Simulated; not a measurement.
Results of a calculation; reference values are marked as such.
Isoelectronic series with 44 electrons, all held in the configuration [Kr] 4d7 5s1, which need not be the ground one along the series. Code: a radial shooting solver on a logarithmic mesh with Libxc functionals. Model: Dirac Kohn-Sham, LDA (Slater exchange, Perdew-Wang correlation), spin-unpolarised, spherical densities, finite nucleus; open shells fill j = l - 1/2 first; Fermi nuclear charge, rms radius of each element as measured or else 0.836 A^(1/3) + 0.57 fm. Total energies (hartree) and orbital eigenvalues (eV):

ion    E (hartree)      5s1/2      4d5/2
Ru     -4527.00378    -4.5005    -5.2288
Te8+   -6770.95157  -112.6310  -164.6114
Nd16+   -9530.5359  -305.7545  -448.9338
Er24+  -12833.1266  -579.3738  -846.7328
Os32+  -16717.1759  -935.6705  -1355.774
Po40+  -21234.6230  -1379.242  -1975.468
U48+   -26456.0077  -1916.907  -2705.828
Fm56+  -32483.0236  -2558.484  -3547.125
Hs64+  -39460.5735  -3317.771  -4499.746
Lv72+  -47607.3444  -4214.507  -5564.070

Run times: 10 timed runs behind this needed 0.19 to 0.22 s of wall time each (median 0.21 s), on one thread (processor not recorded).
